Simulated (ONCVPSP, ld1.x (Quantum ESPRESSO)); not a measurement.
## Hardness and transferability of assorted potentials

Generated with ld1.x 7.5 (TM, RRKJ, ultrasoft, PAW), atompaw 4.2 or ONCVPSP 4.0.1. The cutoff is in Ry: for ld1.x and atompaw files where the sum of valence levels is converged to 10 mRy in a Bessel basis, for ONCV files where the hardest occupied wave has 1 mHa per electron of residual kinetic energy. The error is the largest all-electron minus pseudo excitation energy over each file’s own test configurations (ionisations up to +4, promotions, holes and added fractions of an electron), all of which were solved. The labels leave out finer settings (local radius, basis sizes, second energies), which also bear on the numbers. Spin-polarised tests are not counted. The rows are a selection from randomly drawn settings: files with unsolved tests, undetermined cutoffs or missed reference levels are left out.

```csv
element,potential,cutoff (Ry),largest error (meV),bound ghosts
S,"ONCV, PBEsol, scalar-relativistic, rc 1.15/1.25 (sp), local smoothed, core correction yes, reference 3s2 3p1, qcut 5.4/6.8, projectors 2/2",29,+56,none
Mo,"ONCV, Wu-Cohen, fully relativistic, rc 1.55/1.75/1.65 (spd), local smoothed, core correction no, reference 4s2 4p6 4d5 5p1, qcut 7.7/9.7/5, projectors 1/2/2",104,+251,none
In,"RRKJ, PBEsol, scalar-relativistic, rc 2.40/2.75/1.78 (spd), local smoothed, core correction no, reference 4d10 5s2 5p1",55,-125,none
Ta,"ONCV, PBEsol, scalar-relativistic, rc 1.55/1.85/3.00 (spd), local smoothed, core correction yes, reference 5s2 5p6 5d3 6s1 6p1, qcut 6.8/7.3/4.4, projectors 2/2/2",44,+36,none
Ir,"ONCV, PBEsol, fully relativistic, rc 1.40/1.30/1.95 (spd), local smoothed, core correction yes, reference 5s2 5p6 5d6, qcut 6.5/7.3/7, projectors 2/2/1",91,+5.2,none
Pu,"PAW, PBE, scalar-relativistic, rc 2.10/2.70/3.15/1.90 (spdf), local smoothed, core correction yes, reference 5f6 6s2 6p6 6d0 7s2 7p0",40,+61,none
```

(1) Fill in the row for Os: RRKJ, BP86, scalar-relativistic, rc 2.55/4.10/1.65 (spd), local s, core correction yes, reference 5d7 6s1 6p0.

(2) Fill in the row for Tl: TM semilocal, PBE, scalar-relativistic, rc 2.25/2.90/1.60 (spd), local s, core correction no, reference 5d10 6s2 6p1.

Results:

(1) cutoff 50 Ry, largest error -303 meV, bound ghosts: none.

(2) cutoff 50 Ry, largest error +116 meV, bound ghosts: none.

Time and hardware: 8 timed runs behind this took 1.9 to 6.6 s of wall time each (median 4.9 s), on one thread (processor not recorded).
